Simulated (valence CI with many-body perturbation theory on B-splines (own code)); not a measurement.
# Isoelectronic trend, 40 electrons, Zr to Db65+

Method: configuration interaction combined with many-body perturbation theory (CI+MBPT): four valence electrons over a frozen Dirac-Fock core [Kr], radial functions for each j: 9 s, 9 p, 10 d, 8 f, 5 g, 3 h, 1 i, with the one-electron correlation potential Σ1, the two-electron term Σ2, the three-electron term Σ3, Breit, model QED; selected CI, second order for the rest, scaled by the run's own slope (own B-spline code, finite nucleus). Basis and details of the method differ along the sequence, and some ions are missing.

Excitation energies in eV above the lowest level of each ion. Labels name the leading LS component, so a column can jump where levels mix; a blank means that no level of the computed list carries the label, and where several do, the lowest of them is shown. The ionisation energies from NIST are mostly theoretical or semi-empirical. By estimate, terms of the open shell hold to 2 to 4 % up to charges of about 25 and to about 1 % beyond; near the neutral end and where shells cross, configurations can be misplaced by 0.1 to 0.6 eV.

```csv
Ion,Lowest level,IE (eV),"IE, NIST (eV)",4d4 5D_1,4d4 5D_2,4d4 3P_0,4d4 3F_4,4d4 3H_4,4d4 3H_5,4d4 3G_4
Zr,4d2 5s2 3F_2,6.6014,6.63413,,,,,,,
Rh5+,4d4 5D_0,79.918,80 ± 2,0.08783,0.2271,2.303,2.898,2.329,2.530,3.243
Sn10+,4d4 5D_0,208.39,208 ± 2.4,0.3751,0.8129,3.339,,3.518,4.178,4.904
Cs15+,4d4 5D_0,383.17,382 ± 3,1.198,2.221,5.199,8.653,5.440,6.776,8.057
Nd20+,4d4 5D_0,603.05,602 ± 4,2.900,4.838,23.71,14.38,9.157,11.00,12.77
Tb25+,4d4 3P_0,867.61,866 ± 4,5.722,8.795,0,9.628,,17.37,19.61
Yb30+,4d4 3P_0,1176.8,1175 ± 4,9.912,14.15,0,14.39,,26.45,29.14
Re35+,4d4 3P_0,1530.8,1530 ± 5,15.77,21.09,0,20.79,36.41,38.85,42.00
Hg40+,4d4 3P_0,1930,1928 ± 4,23.64,29.96,0,29.18,52.67,55.27,58.89
Rn46+,4d4 3P_0,2469.2,2467 ± 4,36.30,43.72,0,42.46,78.62,81.41,85.58
Pa51+,4d4 3P_0,2969.4,2968 ± 4,50.05,58.33,0,56.72,106.6,109.6,114.2
Fm60+,4d4 3P_0,3988.2,3986 ± 10,83.84,93.60,0,91.38,175.1,178.4,183.9
Db65+,4d4 3P_0,4621.3,4620 ± 30,108.6,222.4,0,,225.2,,
```

Q: Does the computed ground configuration or its J change in this range?

A: Yes, from 4d2 5s2 3F_2 in Zr to 4d4 5D_0 in Rh5+.

Shares of the ionisation energy in eV, for some of the ions:

```tsv
Ion	Σ1	Σ2	Σ3	Breit	QED
Zr	0.250	-0.212	-0.0155	-0.00175	-0.00206
Sn10+	1.92	1.60	0.0364	-0.0299	0.0130
Nd20+	2.36	2.02	0.0695	-0.248	0.0372
Yb30+	2.65	2.28	0.0458	-0.684	0.0731
Hg40+	2.86	2.50	0.00900	-1.41	0.122
Pa51+	3.05	2.74	-0.0304	-2.65	0.189
Db65+	3.24	3.09	-0.0847	-5.04	0.277
```

Run times: 13 timed runs behind this needed 1.8 to 16 min of wall time each (median 2.4 min), on one thread of various AMD EPYC, Arm Neoverse and Intel Xeon processors. The hosts were shared, so the times are rough.
